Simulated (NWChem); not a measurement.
```csv
,SMILES,formula,geometry optimised at
A,[Zn]([GeH3])[SH],ZnGeH4S,B3LYP/6-31G* (spherical d)
B,[OH][Bi]([Cl])[Cl],BiHOCl2,PBE0/def2-SVP
C,C[S][Mg][Cl],CH3ClMgS,PBE0/def2-SVP
D,[CH3][Mg][OH],CH4MgO,PBE-D3(BJ)/def2-SVP
```

Rank by dipole moment, lowest first, as NWChem gives it at TPSS/def2-SVP; def2 core potentials past Kr. Flexible species stand in one conformer each, which need not be the lowest.

D (0.82 D), A (1.20 D), C (1.82 D), B (2.65 D)
